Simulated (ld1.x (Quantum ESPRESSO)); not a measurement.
## Cutoff test, plutonium, TM

Pu, norm-conserving Troullier–Martins (Kleinman–Bylander form), made with ld1.x (Quantum ESPRESSO) 7.5 (LDA (PZ), scalar-relativistic). Core [Xe] 4f14 5d10, reference 5f6 6s2 6p6 6d0 7s2 7p0. Waves: 6p (bound): rc 2.75 bohr; 6d (bound, empty): rc 4.20 bohr; 5f (bound): rc 1.40 bohr; 6s (bound): rc 1.40 bohr. Local part: the s channel. Core correction: a·sin(br)/r model core, default radius (core density twice the valence density).

Occupied shells without a wave of their own: 7s. They enter only through the test configuration that unscreens the potential, and ld1.x also counts them in the model core charge.

The pseudo-atom Hamiltonian at the reference potential is diagonalised in spherical Bessel functions j_l(qr) that vanish at 20 bohr, with q² up to the cutoff. All-electron valence levels (Ry): 6p -1.6564, 7p -0.0755, 6d -0.1095, 5f -0.1562, 6s -3.6199, 7s -0.2971.

**Question.** How do the lowest levels (Ry) of each channel move with the cutoff, and are there ghosts?

**Answer.**

```csv
cutoff (Ry),p #1,p #2,d #1,f #1,f #2,s #1,s #2,s #3,Σ f·Δε (mRy)
8,-1.6431,-0.0754,-0.1077,0.0976,0.2043,-2.9158,-0.2187,0.0170,3175.4
12,-1.6545,-0.0772,-0.1095,0.0976,0.2040,-3.2816,-0.2553,0.0106,2301.9
18,-1.6559,-0.0773,-0.1095,0.0975,0.2036,-3.5338,-0.2885,0.0052,1722.5
30,-1.6564,-0.0776,-0.1095,0.0975,0.2029,-3.5703,-0.2963,0.0039,1631.0
40,-1.6564,-0.0777,-0.1095,0.0974,0.2019,-3.5926,-0.2979,0.0037,1582.7
50,-1.6564,-0.0777,-0.1095,0.0972,0.1980,-3.6125,-0.3001,0.0034,1537.2
60,-1.6564,-0.0777,-0.1095,0.0962,0.1590,-3.6175,-0.3009,0.0032,1519.1
80,-1.6564,-0.0777,-0.1095,-0.0784,0.0983,-3.6182,-0.3011,0.0032,470.1
110,-1.6564,-0.0777,-0.1095,-0.1524,0.0981,-3.6198,-0.3012,0.0032,22.9
140,-1.6564,-0.0777,-0.1095,-0.1560,0.0981,-3.6199,-0.3012,0.0032,0.8
180,-1.6564,-0.0777,-0.1095,-0.1561,0.0981,-3.6199,-0.3012,0.0032,0.4
400,-1.6564,-0.0777,-0.1095,-0.1561,0.0981,-3.6200,-0.3012,0.0032,0.0
```

Result: no extra level below or beside the all-electron valence levels (p, d, f, s tested); 10 mRy is reached at 120 Ry and 1 mRy at 140 Ry.

ld1.x takes every shell without a wave as core, so the model core holds the 7s electrons as well and exchange and correlation see them twice. This cancels in the reference configuration, but the file is broken for other ones, and its errors say nothing about a proper core correction. Its largest configuration-test error is -1025 meV.

The calculation behind this took 4.2 s (wall time) on one thread (processor not recorded).
